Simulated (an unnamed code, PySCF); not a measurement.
Input for the unnamed code:
Unnamed-code input:
```yaml
crystal:
  periodic: [false, false, false]
  atoms:
    - {symbol: F, position_ang: [-1.25521109, -0.59016274, -1.10733380]}
    - {symbol: C, position_ang: [-0.81788382, 0.01960982, -0.02293889]}
    - {symbol: F, position_ang: [-1.31527921, -0.58708967, 1.03701563]}
    - {symbol: F, position_ang: [-1.24067541, 1.26863000, -0.03657222]}
    - {symbol: Br, position_ang: [1.12022270, -0.02685878, 0.03141848]}
basis:
  gaussian:
    orbitals: 6-311G__.json
hamiltonian:
  xc: b3lyp5
accuracy: high
```
The basis file holds 6-311G** in the JSON format of the Basis Set Exchange.

Task: Give the equivalent PySCF input.

Result: Several could match; the one computed here: 
```python
from pyscf import gto, scf, dft

mol = gto.Mole()
mol.atom = '''
    F    -1.25521109   -0.59016274   -1.10733380
    C    -0.81788382    0.01960982   -0.02293889
    F    -1.31527921   -0.58708967    1.03701563
    F    -1.24067541    1.26863000   -0.03657222
    Br    1.12022270   -0.02685878    0.03141848
'''
mol.basis = '6-311g**'
mol.verbose = 4
mol.build()

mf = dft.RKS(mol)
mf.xc = 'b3lyp5'
mf.grids.atom_grid = (99, 590)
mf.grids.prune = None
mf.kernel()
```

Both were run: the unnamed code gave -2911.604448 Eh and PySCF -2911.604448 Eh, 0.001 mEh apart.
